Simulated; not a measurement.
Rf II, 103 electrons, occupied as [Rn] 5f14 6d1 7s2.

All-electron calculation, Dirac Kohn-Sham, HCTH/407, spin-unpolarised, spherical densities, finite nucleus; open shells are shared between the two j in proportion to 2j + 1; Fermi nuclear charge, rms radius 5.95 fm (estimated from 0.836 A^(1/3) + 0.57 fm). Program: a radial shooting solver on a logarithmic mesh with Libxc functionals.

Energy parts (hartree):
total: -38730.8778
kinetic: 51361.7584
electron-nucleus: -103610.4601
Hartree: 14141.9138
exchange-correlation: -624.0898

Orbitals (lengths in bohr, moments of r in powers of bohr):
\begin{tabular}{lrrr}
orbital & occ. & eigenvalue (hartree) & <r^2> \\ \hline
1s1/2 & 2 & -5772.995 & 0.0001815 \\
2s1/2 & 2 & -1133.514 & 0.002613 \\
2p1/2 & 2 & -1100.353 & 0.001736 \\
2p3/2 & 4 & -836.1485 & 0.002887 \\
3s1/2 & 2 & -297.3011 & 0.01705 \\
3p1/2 & 2 & -281.5242 & 0.01506 \\
3p3/2 & 4 & -218.7080 & 0.02104 \\
3d3/2 & 4 & -193.8958 & 0.01553 \\
3d5/2 & 6 & -182.2070 & 0.01708 \\
4s1/2 & 2 & -81.26855 & 0.07722 \\
4p1/2 & 2 & -73.77287 & 0.07562 \\
4p3/2 & 4 & -56.39839 & 0.1006 \\
4d3/2 & 4 & -44.60609 & 0.09691 \\
4d5/2 & 6 & -41.59439 & 0.1043 \\
4f5/2 & 6 & -26.03560 & 0.09226 \\
4f7/2 & 8 & -25.17836 & 0.09561 \\
5s1/2 & 2 & -19.49490 & 0.3092 \\
5p1/2 & 2 & -16.30107 & 0.3259 \\
5p3/2 & 4 & -11.63413 & 0.4341 \\
5d3/2 & 4 & -6.96343 & 0.5128 \\
5d5/2 & 6 & -6.28060 & 0.5557 \\
5f5/2 & 6 & -1.03910 & 1.019 \\
5f7/2 & 8 & -0.92770 & 1.088 \\
6s1/2 & 2 & -3.15114 & 1.455 \\
6p1/2 & 2 & -2.15099 & 1.768 \\
6p3/2 & 4 & -1.38683 & 2.616 \\
6d3/2 & 0.4 & -0.37578 & 6.414 \\
6d5/2 & 0.6 & -0.33351 & 7.480 \\
7s1/2 & 2 & -0.45791 & 10.43 \\
7p1/2 & 0 & -0.28732 & 16.18 \\
7p3/2 & 0 & -0.22461 & 22.84 \\
\end{tabular}

The highest occupied level is 6d5/2 at -9.075 eV. The density falls to 0.001 e/bohr^3 at r = 4.57 bohr.

The run behind this took 0.28 s (wall time) on one thread (processor not recorded).
